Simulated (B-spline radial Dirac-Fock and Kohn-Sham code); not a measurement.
Th⁺: M5-N67N67 lines in intermediate coupling

System: Th⁺ in the configuration 1s2 2s2 2p6 3s2 3p6 3d10 4s2 4p6 4d10 4f14 5s2 5p6 5d10 6s2 6p6 6d1 7s2.

The run's input, task.json:

```json
{"items": [{
  "Z": 90,
  "q": 1,
  "cfg": [[1, 0, 2], [2, 0, 2], [2, 1, 6], [3, 0, 2], [3, 1, 6], [3, 2, 10], [4, 0, 2], [4, 1, 6], [4, 2, 10], [4, 3, 14], [5, 0, 2], [5, 1, 6], [5, 2, 10], [6, 0, 2], [6, 1, 6], [6, 2, 1], [7, 0, 2]],
  "A": 232,
  "rrms": 5.7848,
  "do": ["binding", "quiet", "double"]
}]}
```

Run with: `python xray_run.py task.json out`

These are calculated numbers from a radial finite-basis atomic code; the model is multi-electron Dirac-Fock with separately optimised hole states, Breit and Lamb-shift corrections added in first order. The two-hole levels come from diagonalising the Coulomb interaction among the jj configurations; intensities are independent-particle Coulomb rates. Kinetic energies are from the vacuum level. Electron correlation is not included. Open outer shells are spectators and are not coupled to the holes.

| kinetic energy (eV) | J | leading jj holes (weight) | leading LS term (weight) | intensity (%) |
| --- | --- | --- | --- | --- |
| 2575.3 | 0 | N6N6 (0.91) | ¹S0 (0.73) | 0.3 |
| 2587.0 | 2 | N6N6 (0.90) | ¹D2 (0.49) | 1.0 |
| 2592.0 | 4 | N6N6 (0.99) | ³H4 (0.64) | 0.6 |
| 2592.3 | 1 | N6N7 (1.00) | ³P1 (1.00) | 0.3 |
| 2593.7 | 6 | N6N7 (0.96) | ¹I6 (0.96) | 43.6 |
| 2595.4 | 2 | N6N7 (0.84) | ³P2 (0.57) | 1.2 |
| 2596.6 | 0 | N7N7 (0.91) | ³P0 (0.73) | 0.4 |
| 2600.1 | 3 | N6N7 (1.00) | ³F3 (1.00) | 2.7 |
| 2600.5 | 4 | N6N7 (0.99) | ³F4 (0.35) | 6.6 |
| 2602.2 | 5 | N6N7 (1.00) | ³H5 (1.00) | 9.2 |
| 2604.5 | 2 | N7N7 (0.93) | ¹D2 (0.51) | 3.7 |
| 2609.4 | 4 | N7N7 (1.00) | ³F4 (0.60) | 9.2 |
| 2610.9 | 6 | N7N7 (0.96) | ³H6 (0.96) | 21.0 |

The strongest line, by its leading LS label ¹I6, lies at 2593.7 eV. The mean weight of the leading component is 0.95 in jj and 0.73 in LS coupling, so jj labels describe these levels better.
